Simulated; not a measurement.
The oxygen ion O2+, configuration [He] 2s2 2p2. Method: scalar-relativistic Kohn-Sham, r2SCAN, spin-polarised, spherical densities, finite nucleus; open shells are filled with parallel spins first; meta-GGA in the generalised Kohn-Sham scheme; Fermi nuclear charge, rms radius 2.6991 fm; computed with a radial shooting solver on a logarithmic mesh with Libxc functionals.

X-ray form factor f0, the Fourier transform of the density (f0(0) = 6):

| sin(theta)/lambda (1/angstrom) | f0 (electrons) |
|---|---|
| 0.05 | 5.908 |
| 0.1 | 5.646 |
| 0.15 | 5.252 |
| 0.2 | 4.775 |
| 0.25 | 4.267 |
| 0.3 | 3.772 |
| 0.4 | 2.926 |
| 0.5 | 2.329 |
| 0.6 | 1.950 |
| 0.8 | 1.568 |
| 1 | 1.380 |
| 1.25 | 1.191 |
| 1.5 | 1.007 |
| 2 | 0.682 |

Timing: the calculation behind this took 0.08 s of wall time on one thread (processor not recorded).
